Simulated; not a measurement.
Consider the formal exchange of groups at the Al–C bond: `N#[C][AlH][Cl]` + `OC(F)(F)F` → `[OH][AlH][Cl]` + `N#CC(F)(F)F`.

Computed with an electronic-structure code on PBE0-D4/def2-TZVP structures; ΔE is electronic, products minus reactants. CBS: MP2 limit from def2 TZ/QZ plus the TZ coupled-cluster correction, frozen cores. This one scheme is used for every species. DFT in def2-TZVPP. HSE06 is defined as in plane-wave codes. One conformer a species, not always the lowest.

`N#[C][AlH][Cl]`:

```xyz
5

N     2.322    0.448    0.538
C     1.227    0.212    0.263
Al   -0.585   -0.219   -0.228
Cl   -2.067    0.921    0.672
H    -0.897   -1.362   -1.245
```

`OC(F)(F)F`:

Z-matrix (Å, degrees):
```
C
F 1 1.340
F 1 1.319 2 108.6
O 1 1.341 2 112.3 3 -120.0
F 1 1.340 2 106.5 3 116.8
H 4 0.964 1 109.1 2 -59.9
```

`[OH][AlH][Cl]`:

Z-matrix (Å, degrees):
```
Al
O 1 1.684
Cl 1 2.096 2 119.8
H 1 1.563 2 119.3 3 180.0
H 2 0.956 1 124.3 3 0.0
```

`N#CC(F)(F)F`:

```xyz
6

N    -1.936   -0.603    0.777
C    -0.914   -0.285    0.367
C     0.407    0.127   -0.163
F     0.493   -0.167   -1.453
F     1.376   -0.505    0.485
F     0.573    1.434   -0.011
```

```
        level  ΔE (kcal/mol)
    r2SCAN-D4           -8.2
   r2SCANh-D4           -7.5
   r2SCAN0-D4           -6.7
 CAM-B3LYP-D4           -8.3
       r2SCAN           -8.1
        HSE06           -7.1
        BHLYP           -6.8
CCSD/def2-SVP           -3.8
```

(1) What does CCSD(T)/CBS give? (Estimate.)

(2) What do rigid-rotor, harmonic-oscillator terms from PBE0-D4/def2-TZVP frequencies (298.15 K, 1 bar) make of the CCSD(T)/CBS value? (Estimate.)

Largest T1 diagnostic among the species: 0.013.

Results:

(1) The program gave: -8.2 kcal/mol. The listed levels differ from it by 0.0, 0.7, 1.5, -0.1, 0.1, 1.1, 1.4, 4.4 kcal/mol.

(2) The program gave: ΔZPE = -0.3 kcal/mol, ΔH = -8.5 kcal/mol, ΔS = -15 J/(mol·K), ΔG = -7.5 kcal/mol.

Leaving LDA and LC-ωPBE aside and taking each functional with its dispersion term where it has one, the values, not all of them listed here, spread over 4.2 kcal/mol, from BLYP-D4 to r2SCAN0-D4. At CCSD(T), def2-SVP lies +4.2 kcal/mol from the extrapolated value and def2-TZVPP +0.3 kcal/mol.

CCSD(T)/CBS has its own doubt, a few kJ/mol and more with outer-core shells, so smaller differences from it don't rank the levels.

Wall times of runs on species here (5 to 6 atoms): BLYP-D4/def2-TZVPP single point (4 runs), 0.55 s to 2.4 min each; PBE0-D4/def2-TZVPP single point (4 runs), 0.9 to 2.6 s each; CCSD(T)/def2-SVP single point (4 runs), 0.35 to 4.4 s each; r2SCAN-D4/def2-TZVPP single point (4 runs), 1.4 to 4.2 s each; PBE0-D4/def2-TZVP relaxation (4 runs), 6.5 to 18 s each; PBE0-D4/def2-TZVP vibrational analysis (4 runs), 18 to 83 s each. They ran on 2 threads of AMD EPYC 7R13 (where recorded). Some hosts were shared, and the program was a development build.
